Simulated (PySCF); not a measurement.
# Computed structure and properties of Yb(CH3)3

System: Yb(CH3)3 (singlet in the valence; each metal's 4f electrons, 13 of them, lie in its core potential, out of spins and levels); start: displaced along the imaginary mode (C3). Method: PySCF 2.14.0, RKS r2SCAN, Yb lcecp-1-SVP with ECP59, C def2-SVP, H def2-SVP; non-relativistic Hamiltonian with scalar-relativistic core potentials where named; density fitting; no spin-orbit coupling.

Input of the relaxation:

```python
mol = gto.M(atom='''
Yb    -0.00000    -0.00000    -0.03005
C      2.34914    -0.01069     0.11318
H      2.82170     0.40512    -0.81085
H      2.75225     0.61917     0.94195
H      2.80469    -1.02167     0.25000
C     -1.16531     2.03976     0.11318
H     -1.76169     2.24110    -0.81085
H     -1.91235     2.07393     0.94195
H     -0.51756     2.93976     0.25000
C     -1.18383    -2.02907     0.11318
H     -1.06000    -2.64622    -0.81085
H     -0.83991    -2.69311     0.94195
H     -2.28713    -1.91810     0.25000''',
    basis={'Yb': 'lcecp-1-SVP', 'C': 'def2-SVP', 'H': 'def2-SVP'},
    ecp={'Yb': 'lcecp-1-SVP'},
    charge=0, spin=0)
mf = dft.RKS(mol, xc='R2SCAN')
mf.grids.atom_grid = (50, 194)  # f atoms: unpruned, at least (60, 302)
mf = mf.density_fit()  # fitting sets: Yb AutoAux, C def2-universal-JKFIT, H def2-universal-JKFIT
mf.conv_tol = 1e-08; mf.max_cycle = 55
mf.kernel(dm0)  # dm0: converged density of the start geometry
# quasi-Newton relaxation in Cartesian coordinates to a largest gradient under 0.00045 Eh/bohr, steps kept in the point group
```

Run from Python with OMP_NUM_THREADS=2; the lines above give its settings. Where DIIS fails, smearing, a level shift and second-order steps follow.
It took 4 min on 2 threads of Arm Neoverse V1, with other jobs on the host, from the converged density of the start.

Course of the relaxation:

| step | energy above end (eV) | largest force component within the symmetry (eV/Å) |
| --- | --- | --- |
| 0 | 0.0980 | 0.268 |
| 1 | 0.0874 | 0.074 |
| 2 | 0.0829 | 0.089 |
| 3 | 0.0587 | 0.322 |
| 4 | 0.0536 | 0.340 |
| 5 | 0.0398 | 0.269 |
| 6 | 0.0229 | 0.193 |
| 7 | 0.0162 | 0.134 |
| 17 | 0.0040 | 0.122 |
| 18 | 0.0018 | 0.088 |
| 19 | 0.0004 | 0.043 |
| 20 | 0.0001 | 0.033 |
| 21 | 0.0000 | 0.031 |
| 22 | 0.0000 | 0.019 |
(The steps between are left out.)

Relaxed geometry (C3):

```xyz
13

Yb    0.0000    0.0000   -0.8139
C     2.1570   -0.0211    0.0438
H     2.9373    0.4801   -0.5653
H     2.1452    0.5190    1.0134
H     2.5331   -1.0401    0.2637
C    -1.0602    1.8785    0.0438
H    -1.8844    2.3037   -0.5653
H    -1.5220    1.5983    1.0134
H    -0.3658    2.7138    0.2637
C    -1.0968   -1.8574    0.0438
H    -1.0528   -2.7838   -0.5653
H    -0.6231   -2.1173    1.0134
H    -2.1673   -1.6737    0.2637
```

| contact | Å |
| --- | --- |
| Yb1–C2 (CH3) | 2.321 |
| Yb1–C6 (CH3) | 2.321 |
| Yb1–C10 (CH3) | 2.321 |

On the finer grid (75, 302):

```yaml
HOMO: -5.27 eV
LUMO: -1.95 eV
Dipole_about_the_centre_of_mass: 4.15 D
Set_of_Mulliken_populations_of_Yb1_outside_the_core_potential: s 2.52, p 6.25, d 1.18, f 0.02
D3_BJ_dispersion_energy_not_in_the_energies: -0.065 eV
```

| atom | Mulliken (e) | Löwdin (e) | spin (e) |
| --- | --- | --- | --- |
| Yb1 | 1.04 | 0.68 | 0.00 |
| C2 | -0.53 | -0.38 | 0.00 |
| H3 | 0.05 | 0.04 | 0.00 |
| H4 | 0.07 | 0.06 | 0.00 |
| H5 | 0.06 | 0.05 | 0.00 |
| C6 | -0.53 | -0.38 | 0.00 |
| H7 | 0.05 | 0.04 | 0.00 |
| H8 | 0.07 | 0.06 | 0.00 |
| H9 | 0.06 | 0.05 | 0.00 |
| C10 | -0.53 | -0.38 | 0.00 |
| H11 | 0.05 | 0.04 | 0.00 |
| H12 | 0.07 | 0.06 | 0.00 |
| H13 | 0.06 | 0.05 | 0.00 |

The 4f levels lie in the core potential and are missing. Their spin isn't counted.

No frequency check is given for this geometry.

Taking off one CH3 (charge -1, singlet; the rest: singlet) in vacuum, both parts rigid, costs 9.66 eV; the small basis without counterpoise inflates it. Most of it is the attraction of opposite charges; other ways to part are cheaper, and one spin state was tried for the rest.

Rigid scan of CH3 along the line from its metal:

```json
{"distance to C2 (Å)": "2.02", "energy (eV)": "0.623"}
{"distance to C2 (Å)": "2.12", "energy (eV)": "0.241"}
{"distance to C2 (Å)": "2.22", "energy (eV)": "0.052"}
{"distance to C2 (Å)": "2.32", "energy (eV)": "0.000"}
{"distance to C2 (Å)": "2.42", "energy (eV)": "0.043"}
{"distance to C2 (Å)": "2.52", "energy (eV)": "0.150"}
{"distance to C2 (Å)": "2.72", "energy (eV)": "0.479"}
{"distance to C2 (Å)": "3.02", "energy (eV)": "1.080"}
{"distance to C2 (Å)": "3.42", "energy (eV)": "1.855"}
{"distance to C2 (Å)": "3.92", "energy (eV)": "2.639"}
```

One start shape was tried, so this needn't be the lowest isomer.

An lcecp potential fixes the number of 4f electrons, so in runs with it no electron can move into or out of that shell.
